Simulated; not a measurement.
Polarisability of neutral plutonium, [Rn] 5f6 7s2, at imaginary frequency. Method: scalar-relativistic Kohn-Sham, PBE, spin-polarised, spherical densities, finite nucleus; open shells are filled with parallel spins first (spin-orbit coupling, left out, can overturn this in heavy ions); Fermi nuclear charge, rms radius 5.8948 fm; computed with a radial shooting solver on a logarithmic mesh with Libxc functionals. Response by self-consistent Sternheimer equations with the Hartree and adiabatic LDA kernel, the relativistic mass of each level held fixed and spin-orbit coupling left out.

w (hartree)  alpha1(iw) (bohr^3)
0.00266                    152.5
0.0143                     150.5
0.0360                     140.9
0.0697                     117.3
0.118                      84.10
0.186                      53.88
0.280                      33.19
0.413                      20.77
0.605                      13.39
0.892                      8.674
1.35                       5.374
2.12                       3.022
3.59                       1.454
6.94                      0.5339
17.5                      0.1177

Static values: alpha1 = 152.5 bohr^3 (22.60 angstrom^3; uncoupled 314.8). Recommended static value: 132 bohr^3 (Schwerdtfeger and Nagle, 2023 table).

Time and hardware: the calculation behind this needed 4.6 s of wall time on one thread (processor not recorded).
